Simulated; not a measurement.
Reaction (ligand exchange at a Ga–O bond): `[CH3][Ga]([CH3])[O][SiH3]` + `CN(C)N` → `CN(C)[NH][Ga]([CH3])[CH3]` + `O[SiH3]`

Program: an electronic-structure code. Geometries: PBE0-D4/def2-TZVP. ΔE: electronic, gas phase. CBS: MP2 limit from def2 TZ/QZ plus the TZ coupled-cluster correction, frozen cores. This one scheme is used for every species. For Ga outer-core shells are correlated without core-valence functions, which leaves a few kJ/mol of doubt a bond. Scalar relativity is left out up to krypton. One conformer a species, not always the lowest.

```
          level  ΔE (kJ/mol)
  HF/def2-TZVPP         60.0
CCSD/def2-TZVPP         42.6
  HF/def2-QZVPP         60.7
 MP2/def2-QZVPP         36.6
```

Problem. What does CCSD(T)/CBS give? (An estimate is asked.)

Solution. Computed: +38.3 kJ/mol. The listed levels differ from it by 21.7, 4.3, 22.4, -1.7 kJ/mol.

Largest T1 diagnostic among the species: 0.012.

From PBE to PBE0 (25 % exact exchange), in def2-TZVPP and without D4, ΔE moves by +3.3 kJ/mol. In def2-TZVPP, CCSD(T) changes the Hartree–Fock value by −20.0 kJ/mol (the triples alone add −2.6 kJ/mol) and MP2 changes it by −22.6 kJ/mol. The D4 term adds −4.1 kJ/mol with B3LYP and −2.7 kJ/mol with PBE0; it sums over pairs of atoms, weighted by their polarisabilities, and B3LYP, whose exchange is more repulsive, gets the larger term.

B3LYP here is the variant with VWN-RPA as its local correlation; programs differ in this.

CCSD(T)/CBS has its own doubt, a few kJ/mol and more with outer-core shells, so smaller differences from it don't rank the levels.

Wall-clock times of runs on species here (6 to 20 atoms): PBE0-D4/def2-TZVPP single point (4 runs), 1 to 4.6 s each on 2 threads, plus one NVIDIA H100 GPU for 2 of the runs; PBE0-D4/def2-TZVP vibrational analysis (2 runs), 22 s to 2.1 min each on 2 threads, plus one NVIDIA H100 GPU for one of the runs. The processor was AMD EPYC 7R13 (where recorded). Some hosts and some GPUs were shared, so the times are rough. The program was a development build.
